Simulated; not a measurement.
C2H9NSSi can be A, `CN(C)[SiH2]S`, or B, `C[SiH](N)CS`.

Isolated molecules relaxed with PBE0-D4/def2-TZVP; ΔE leaves out vibrations. CBS: MP2 limit from def2 TZ/QZ plus the TZ coupled-cluster correction, frozen cores. Functionals use def2-TZVPP. B3LYP here is the variant with VWN-RPA as its local correlation; programs differ in this. One conformer a species, not always the lowest.

(1) Which is lower in electronic energy at CCSD(T)/CBS, and by how much? (Best estimate.)

(2) Give E(B) − E(A) in kJ/mol with PBE-D4, B2PLYP, HF/def2-TZVPP, MP2/def2-TZVPP, ωB97M-V, PBE0-D4, B3LYP. (Estimate.)

Largest T1 diagnostic: 0.011.

Answers

(1) The program gave: B, by 35.0 kJ/mol.

(2) The program gave: PBE-D4 -31.1, B2PLYP -29.5, HF/def2-TZVPP -18.9, MP2/def2-TZVPP -33.7, ωB97M-V -36.9, PBE0-D4 -32.1, B3LYP -27.2. None reverses the order clearly.

In def2-TZVPP, CCSD(T) changes the Hartree–Fock value by −11.7 kJ/mol (the triples alone add −0.7 kJ/mol) and MP2 changes it by −14.8 kJ/mol.

Wall times of runs on species here (14 atoms): PBE-D4/def2-TZVPP single point (2 runs), 2 to 3.2 s each; CCSD(T)/def2-TZVPP single point (2 runs), 3.2 to 14 min each. They ran on 4 threads of Arm Neoverse V2 or Intel Xeon 6975P-C. The hosts were shared, and the program was a development build.
